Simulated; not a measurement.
**Nudged elastic band run: CH₄F₂OTi**

input.yaml

```yaml
crystal:
  periodic: [false, false, false]
  atoms:
    - { symbol: Ti, position_ang: [-0.543381, -0.552973, -0.135178] }
    - { symbol: C, position_ang: [0.792922, 0.955175, -0.474495] }
    - { symbol: O, position_ang: [-0.497016, -0.862267, 1.582844] }
    - { symbol: H, position_ang: [-0.738096, -1.321094, 2.390448] }
    - { symbol: F, position_ang: [-2.095685, 0.026982, -0.676119] }
    - { symbol: F, position_ang: [-0.008465, -1.914446, -1.08301] }
    - { symbol: H, position_ang: [0.490413, 1.845577, 0.100193] }
    - { symbol: H, position_ang: [0.803042, 1.191089, -1.551416] }
    - { symbol: H, position_ang: [1.796366, 0.631958, -0.153266] }
magnetization:
  spin_polarized: true
basis:
  gaussian: { orbitals: def2-SVP }
hamiltonian:
  xc: pbe0
  dispersion: d4
neb:
  order_check: false
  images: 9
  f_tol: 0.5
  max_iterations: 60
  final_atoms:
    - { symbol: Ti, position_ang: [-0.76673716, -0.96539375, -0.12410552] }
    - { symbol: C, position_ang: [0.73582647, 0.92712463, 0.13496249] }
    - { symbol: O, position_ang: [-1.1954908, -1.41807063, 1.33692804] }
    - { symbol: H, position_ang: [0.37347637, 0.5221302, 1.10298922] }
    - { symbol: F, position_ang: [-2.10243804, -0.221688, -1.03027017] }
    - { symbol: F, position_ang: [0.29810412, -2.14380813, -0.92142415] }
    - { symbol: H, position_ang: [1.39058227, 1.76197615, 0.40958232] }
    - { symbol: H, position_ang: [-0.08050617, 1.33843599, -0.48324491] }
    - { symbol: H, position_ang: [1.34728296, 0.19929454, -0.42541632] }
  initial_path:
    images:
      - { positions_ang: [[-0.543381, -0.552973, -0.135178], [0.792922, 0.955175, -0.474495], [-0.497016, -0.862267, 1.582844], [-0.738096, -1.321094, 2.390448], [-2.095685, 0.026982, -0.676119], [-0.008465, -1.914446, -1.08301], [0.490413, 1.845577, 0.100193], [0.803042, 1.191089, -1.551416], [1.796366, 0.631958, -0.153266]] }
      - { positions_ang: [[-0.62411206, -0.64134944, -0.13716504], [0.79684637, 0.93802786, -0.37375045], [-0.51373581, -0.87124158, 1.55043482], [-0.55472229, -1.0547673, 2.09930915], [-2.14121742, -0.00520539, -0.68236253], [-0.03286747, -1.96197891, -1.08920024], [0.50856738, 1.8434949, 0.17346811], [0.7529775, 1.12651445, -1.4509982], [1.80836379, 0.62650641, -0.08973462]] }
      - { positions_ang: [[-0.70484311, -0.72972589, -0.13915209], [0.80077073, 0.92088072, -0.2730059], [-0.53045562, -0.88021615, 1.51802564], [-0.37134857, -0.78844061, 1.8081703], [-2.18674983, -0.03739278, -0.68860606], [-0.05726994, -2.00951182, -1.09539047], [0.52672176, 1.84141279, 0.24674322], [0.702913, 1.06193991, -1.3505804], [1.82036158, 0.62105482, -0.02620324]] }
      - { positions_ang: [[-0.78557417, -0.81810233, -0.14113913], [0.8046951, 0.90373359, -0.17226134], [-0.54717542, -0.88919073, 1.48561646], [-0.18797486, -0.52211391, 1.51703145], [-2.23228225, -0.06958017, -0.69484959], [-0.08167241, -2.05704472, -1.10158071], [0.54487613, 1.83933069, 0.32001833], [0.6528485, 0.99736536, -1.25016261], [1.83235937, 0.61560323, 0.03732814]] }
      - { positions_ang: [[-0.86630522, -0.90647877, -0.14312617], [0.80861947, 0.88658645, -0.07151679], [-0.56389523, -0.8981653, 1.45320728], [-0.00460115, -0.25578722, 1.2258926], [-2.27781467, -0.10176756, -0.70109312], [-0.10607488, -2.10457763, -1.10777094], [0.56303051, 1.83724858, 0.39329344], [0.602784, 0.93279082, -1.14974481], [1.84435716, 0.61015164, 0.10085952]] }
      - { positions_ang: [[-0.94703628, -0.99485522, -0.14511321], [0.81254383, 0.86943931, 0.02922776], [-0.58061504, -0.90713988, 1.4207981], [0.17877257, 0.01053948, 0.93475375], [-2.32334708, -0.13395495, -0.70733665], [-0.13047735, -2.15211054, -1.11396118], [0.58118489, 1.83516648, 0.46656855], [0.5527195, 0.86821627, -1.04932701], [1.85635496, 0.60470005, 0.16439089]] }
      - { positions_ang: [[-0.91097645, -0.98896292, -0.14091168], [0.79720036, 0.88097637, 0.05037471], [-0.70359019, -1.00932603, 1.40402409], [0.21771333, 0.11285762, 0.96840084], [-2.27916527, -0.15150156, -0.77192336], [-0.04476106, -2.15045006, -1.07545377], [0.74306436, 1.82052841, 0.45517131], [0.42607437, 0.96226021, -0.93611059], [1.75454056, 0.52361895, 0.04642945]] }
      - { positions_ang: [[-0.87491663, -0.98307063, -0.13671014], [0.78185689, 0.89251344, 0.07152165], [-0.82656534, -1.11151218, 1.38725008], [0.25665409, 0.21517577, 1.00204794], [-2.23498346, -0.16904817, -0.83651006], [0.04095524, -2.14878957, -1.03694637], [0.90494384, 1.80589035, 0.44377406], [0.29942923, 1.05630416, -0.82289417], [1.65272616, 0.44253785, -0.07153199]] }
      - { positions_ang: [[-0.83885681, -0.97717834, -0.1325086], [0.76651341, 0.9040505, 0.0926686], [-0.9495405, -1.21369833, 1.37047607], [0.29559485, 0.31749391, 1.03569503], [-2.19080165, -0.18659478, -0.90109676], [0.12667153, -2.14712909, -0.99843896], [1.06682332, 1.79125228, 0.43237681], [0.1727841, 1.1503481, -0.70967775], [1.55091176, 0.36145675, -0.18949343]] }
      - { positions_ang: [[-0.80279699, -0.97128604, -0.12830706], [0.75116994, 0.91558757, 0.11381554], [-1.07251565, -1.31588448, 1.35370205], [0.33453561, 0.41981206, 1.06934213], [-2.14661985, -0.20414139, -0.96568347], [0.21238782, -2.14546861, -0.95993156], [1.22870279, 1.77661422, 0.42097956], [0.04613896, 1.24439204, -0.59646133], [1.44909736, 0.28037564, -0.30745488]] }
      - { positions_ang: [[-0.76673716, -0.96539375, -0.12410552], [0.73582647, 0.92712463, 0.13496249], [-1.1954908, -1.41807063, 1.33692804], [0.37347637, 0.5221302, 1.10298922], [-2.10243804, -0.221688, -1.03027017], [0.29810412, -2.14380813, -0.92142415], [1.39058227, 1.76197615, 0.40958232], [-0.08050617, 1.33843599, -0.48324491], [1.34728296, 0.19929454, -0.42541632]] }
```

Command:

```bash
$ dft run input.yaml --threads 4 --pin off --max-ram 5120MiB --backend cpu --events-out ev --progress --plain --runs-dir out
```

Output, in part (warnings, iteration lines, the closing report on the highest movable image, with atoms numbered from 0):

```
NEB end point (image 0): max|allowed force component| = 2.969e-3 eV/Å (the criterion of neb.relax_end_points is 1.000e-1)
NEB end point (image 10): max|allowed force component| = 3.274e-3 eV/Å (the criterion of neb.relax_end_points is 1.000e-1)
NEB iter   1: max|band force component| = 4.790e2 eV/Å  barrier→ = 73.6751 eV  barrier← = 73.3866 eV  Δτ_max = 0.2000 Å  (382 SCF iters)
NEB iter   2: max|band force component| = 1.084e2 eV/Å  barrier→ = 17.5836 eV  barrier← = 17.2951 eV  Δτ_max = 0.2000 Å  (372 SCF iters)
NEB iter   3: max|band force component| = 7.526e1 eV/Å  barrier→ = 10.5022 eV  barrier← = 10.2137 eV  Δτ_max = 0.1811 Å  (353 SCF iters)
NEB iter   4: max|band force component| = 3.515e1 eV/Å  barrier→ = 3.8609 eV  barrier← = 3.5724 eV  Δτ_max = 0.1881 Å  (335 SCF iters)
NEB iter   5: max|band force component| = 1.701e1 eV/Å  barrier→ = 1.4992 eV  barrier← = 1.2107 eV  Δτ_max = 0.2000 Å  (333 SCF iters)
NEB iter   6: max|band force component| = 6.691e0 eV/Å  barrier→ = 1.1727 eV  barrier← = 0.8841 eV  Δτ_max = 0.2000 Å  (337 SCF iters)
NEB iter   7: max|band force component| = 2.343e0 eV/Å  barrier→ = 1.1126 eV  barrier← = 0.8241 eV  Δτ_max = 0.1989 Å  (332 SCF iters)
NEB iter   8: max|band force component| = 1.118e0 eV/Å  barrier→ = 1.0394 eV  barrier← = 0.7509 eV  CI = image 5  Δτ_max = 0.1974 Å  (312 SCF iters)
NEB iter   9: max|band force component| = 1.001e0 eV/Å  barrier→ = 1.1444 eV  barrier← = 0.8559 eV  CI = image 5  Δτ_max = 0.1985 Å  (317 SCF iters)
NEB iter  10: max|band force component| = 9.391e-1 eV/Å  barrier→ = 1.1975 eV  barrier← = 0.9090 eV  CI = image 5  Δτ_max = 0.1990 Å  (314 SCF iters)
NEB iter  11: max|band force component| = 7.444e-1 eV/Å  barrier→ = 1.2369 eV  barrier← = 0.9483 eV  CI = image 5  Δτ_max = 0.1993 Å  (322 SCF iters)
NEB iter  12: max|band force component| = 4.997e-1 eV/Å  barrier→ = 1.2634 eV  barrier← = 0.9749 eV  CI = image 5  Δτ_max = 0.0000 Å  (636 SCF iters)
Total energy: -31678.71165519 eV, -1164.1711807264 hartree
Atom 0 at    -0.800771    -0.799652    -0.170017 Å, force    -0.106504    -0.091215     0.063710 eV/Å
Atom 1 at     0.752532     0.794247    -0.029527 Å, force     0.043573    -0.401441     0.081584 eV/Å
Atom 2 at    -0.433468    -1.047406     1.419979 Å, force    -0.412456    -0.475068     0.122294 eV/Å
Atom 3 at     0.359014    -0.076812     0.931657 Å, force     0.587291     0.470314    -0.515951 eV/Å
Atom 4 at    -2.331889     0.024237    -0.433349 Å, force    -0.048843    -0.008709     0.010464 eV/Å
Atom 5 at    -0.383590    -2.134368    -1.237373 Å, force     0.029859    -0.015201    -0.003501 eV/Å
Atom 6 at     0.106568     1.665857     0.114093 Å, force     0.111486     0.367757    -0.142783 eV/Å
Atom 7 at     1.026201     0.665790    -1.101582 Å, force    -0.181339    -0.018905     0.332347 eV/Å
Atom 8 at     1.705503     0.908107     0.506121 Å, force    -0.023067     0.172469     0.051835 eV/Å
Dipole moment:     0.435799     0.473582    -0.176239 e Å
```

It converged. The threshold of 0.5 eV/Å is loose, so the images may lie well off the minimum-energy path. The order of the stationary point at the top wasn't checked. The orbitals were unrestricted but ended closed-shell.

Final band (atoms are numbered from 1 in the order of the input):

```
image  path coordinate (Å)  energy (kcal/mol)  O3–H4 (Å)  C2–H4 (Å)
    0                 0.00                0.0       0.96       3.97
    1                 0.61                0.6       0.96       3.62
    2                 1.21                2.0       0.96       3.14
    3                 1.82                5.5       0.97       2.57
    4                 2.42               15.7       1.00       1.96
    5                 3.03               29.1       1.34       1.36
    6                 3.74                9.2       2.09       1.12
    7                 4.46                8.2       2.43       1.11
    8                 5.17                8.3       2.40       1.11
    9                 5.88                7.3       2.44       1.11
   10                 6.60                6.7       2.51       1.11
```

Time of the run: 9.7 min on 4 threads of Arm Neoverse N1 (shared host), peak memory 0.38 GiB.
